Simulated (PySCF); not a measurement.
C₂H₈N₂Si₂, SMILES N[Si@@H]1C=N[C@H]1[SiH3]. Atoms are numbered in the order given.

```xyz
14

N      2.3612    -1.0385     0.6443
Si     0.9842    -0.5758    -0.2619
C      0.8424     1.0175    -1.2731
N     -0.1710     1.4827    -0.6311
C     -0.4212     0.5053     0.4629
Si    -2.2033    -0.1152     0.4879
H      2.7748    -1.9590     0.5793
H      2.9023    -0.4032     1.2165
H      0.5498    -1.8152    -0.9769
H      1.2411     1.5487    -2.1500
H     -0.2061     0.9652     1.4437
H     -2.3414    -1.1378     1.5723
H     -3.1774     0.9894     0.7407
H     -2.5330    -0.7601    -0.8202
```

Coordinates come from a PBE0-D3(BJ)/def2-SVP optimisation. The structure was generated by enumeration; whether it is a known compound was not checked. Other conformers were not sampled.

Level of theory: PBE/def2-TZVP (PySCF).

ESP charges are fitted to the potential on shells at 1.4 to 2.0 van der Waals radii. Atomic charges (e):

| atom | IAO | meta-Löwdin | Löwdin | ESP fit | Mulliken |
|---|---|---|---|---|---|
| N1 | -0.83 | -0.70 | -0.24 | -1.13 | -0.59 |
| Si2 | 0.94 | 0.77 | 0.19 | 0.47 | 0.33 |
| C3 | -0.29 | -0.23 | -0.31 | 0.03 | -0.17 |
| N4 | -0.24 | -0.20 | 0.13 | -0.41 | -0.13 |
| C5 | -0.58 | -0.46 | -0.48 | 0.09 | -0.13 |
| Si6 | 0.56 | 0.42 | 0.23 | -0.07 | 0.11 |
| H7 | 0.28 | 0.25 | 0.16 | 0.45 | 0.24 |
| H8 | 0.28 | 0.24 | 0.16 | 0.45 | 0.23 |
| H9 | -0.12 | -0.09 | -0.02 | -0.07 | -0.02 |
| H10 | 0.15 | 0.12 | 0.11 | 0.09 | 0.11 |
| H11 | 0.16 | 0.13 | 0.15 | 0.11 | 0.10 |
| H12 | -0.11 | -0.08 | -0.03 | -0.02 | -0.03 |
| H13 | -0.10 | -0.08 | -0.03 | 0.00 | -0.02 |
| H14 | -0.11 | -0.08 | -0.03 | 0.01 | -0.03 |

Problem. Give the Mayer and Wiberg (Löwdin basis) orders of the bonds. (The exact figures need the calculation; the answer reports its results.)

Solution. 
| bond | Mayer | Wiberg |
|---|---|---|
| N1–Si2 | 1.19 | 1.60 |
| Si2–C3 | 0.91 | 1.05 |
| C3–N4 | 1.87 | 2.23 |
| Si2–C5 | 0.93 | 1.00 |
| N4–C5 | 0.91 | 1.25 |
| C5–Si6 | 0.98 | 1.17 |
| N1–H7 | 0.92 | 0.95 |
| N1–H8 | 0.91 | 0.95 |
| Si2–H9 | 0.91 | 0.88 |
| C3–H10 | 0.92 | 0.90 |
| C5–H11 | 0.89 | 0.81 |
| Si6–H12 | 0.94 | 0.95 |
| Si6–H13 | 0.94 | 0.95 |
| Si6–H14 | 0.94 | 0.95 |
